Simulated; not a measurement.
Abridged output of a molecular run:

```
Functional definition: HF
1083 factors; integrals over basis functions are off by at most 8.5e-4 eV
mean field evaluation 1: about -4471.3439 eV, gradient 3.9e1 eV
mean field evaluation 2: about -4471.3480 eV, gradient 3.9e1 eV
mean field evaluation 4: about -4474.9230 eV, gradient 3.7e0 eV
mean field evaluation 8: about -4474.9789 eV, gradient 1.2e-1 eV
mean field evaluation 16: about -4474.9707 eV, gradient 1.0e0 eV
mean field -4474.97905502 eV, -164.4524470221 hartree, gradient 3.5e-6 eV, S^2 0.000000; 0 other end points of the search recorded, 0 dependent functions left out
4 core orbitals not correlated: weight in the atoms' cores, before any rotation towards them, 1.000 or more for the frozen orbitals, at most 0.000 for the correlated occupied ones
reference -4474.97905502 eV, -164.4524470221 hartree; 10, 10 occupied and 166, 166 virtual orbitals, 1083 factors
second order -16.50135259 eV of doubles, -0.00000000 eV of singles
cycle   1  -16.68243516 eV  change   -1.8e-1 eV  update   8.9e-2
cycle   2  -17.07815384 eV  change   -4.0e-1 eV  update   2.6e-2
cycle   3  -17.16736777 eV  change   -8.9e-2 eV  update   1.4e-2
cycle   4  -17.15761707 eV  change    9.8e-3 eV  update   3.8e-3
cycle   5  -17.15668585 eV  change    9.3e-4 eV  update   1.8e-3
cycle   6  -17.15719309 eV  change   -5.1e-4 eV  update   6.2e-4
cycle   7  -17.15684948 eV  change    3.4e-4 eV  update   2.4e-4
cycle   8  -17.15681744 eV  change    3.2e-5 eV  update   8.6e-5
cycle   9  -17.15684779 eV  change   -3.0e-5 eV  update   3.2e-5
cycle  10  -17.15683541 eV  change    1.2e-5 eV  update   1.2e-5
perturbative correction -0.76102742 eV, -0.0279672417 hartree
Total energy: -4492.89691784 eV, -165.1109163359 hartree
```

Its atoms:

Cartesian coordinates in Å:
```
O -1.8388 0.3019 -0.1612
B -0.5914 -0.1726 -0.2661
B 0.8323 -0.7007 -0.5002
C 0.7697 0.3638 0.5408
H -2.3856 0.0884 -0.9216
H 1.6272 -1.5663 -0.6324
H 1.4771 0.4425 1.3640
H 0.1095 1.2430 0.5767
```

(1) Which basis set was used?
A. def2-TZVPP
B. def2-TZVPPD
C. cc-pV(D+d)Z
D. cc-pV(Q+d)Z

(2) Write the keys of the input that set method, charge and spin (a neutral closed shell needs none for the last two).

Answers

(1) A. It gives 180 functions.

(2) 
```yaml
correlation: {method: ccsd_t}
```

Wall-clock time of a run on this molecule (8 atoms): CCSD(T)/def2-TZVPP single point, 27 s. It ran on 2 threads of Arm Neoverse V2. The host was shared with other jobs. The program was a development build.
